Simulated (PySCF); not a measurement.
Numbering as in the mapped SMILES `[CH:1]#[C:2][C@@H:3]1[CH2:4][CH2:5][Si@H:6]1[CH:7]=[CH2:8]`. Each H is labelled by its parent atom. Ha(C4), Ha(C5) are cis to C2 on the ring; Ha(C8) is cis to Si6; Hb(C4), Hb(C5) are trans to C2 on the ring; Hb(C8) is trans to Si6.

PySCF 2.14 calculation with geometry from GFN2-xTB and NMR shieldings at PBE0/pcSseg-1/GIAO; non-relativistic, in vacuum, a single conformation.

References, each an isolated molecule treated in the same way: $^{13}$C, $^{1}$H, $^{29}$Si vs TMS.

```
 atoms    nucleus  count  δ (ppm)
Hb(C8)    $^{1}$H      1     6.47
Ha(C8)    $^{1}$H      1     6.28
    C5   $^{13}$C      1     12.5
    C1   $^{13}$C      1        ?
    C7   $^{13}$C      1        ?
   Si6  $^{29}$Si      1      0.1
Hb(C4)    $^{1}$H      1     2.65
 H(C7)    $^{1}$H      1     6.58
Hb(C5)    $^{1}$H      1     1.43
    C3   $^{13}$C      1     20.9
    C8   $^{13}$C      1    144.5
    C4   $^{13}$C      1     29.6
 H(C3)    $^{1}$H      1     2.64
    C2   $^{13}$C      1     91.8
 H(C1)    $^{1}$H      1        ?
Ha(C4)    $^{1}$H      1        ?
H(Si6)    $^{1}$H      1        ?
Ha(C5)    $^{1}$H      1        ?
```

Question: Complete the table.

Answer: 
- C7: 144.0 ppm, alkene CH; as expected for a trigonal carbon in a double bond
- C1: 75.5 ppm, terminal alkyne carbon; the triple bond shields along its axis, which puts it between sp3 and sp2 carbons
- H(Si6): 5.07 ppm, hydrogen on a silicon bonded to 3 C, in a 4-membered ring
- Ha(C4): 2.24 ppm, hydrogen on an sp3 CH2 in a ring
- H(C1): 1.69 ppm, hydrogen on a terminal alkyne carbon; it lies on the axis of the triple bond, in its shielding cone
- Ha(C5): 1.45 ppm, hydrogen on an sp3 CH2 bonded to Si

Shifts are as computed. Against solution values, carbons near 30 ppm lie about +3 ppm off and those near 130 ppm about +5 ppm. Of 1211 compounds with measured shifts, 218 miss one by over three times the rms of a fit or turn the order of signals round; such compounds aren't used in these exercises.

Timing: the PBE0/pcSseg-1 NMR shielding run behind this (18 atoms in its input) took 30 s (wall time) on one thread of Arm Neoverse V1, with a peak memory of 0.91 GiB. The host was shared with other jobs.
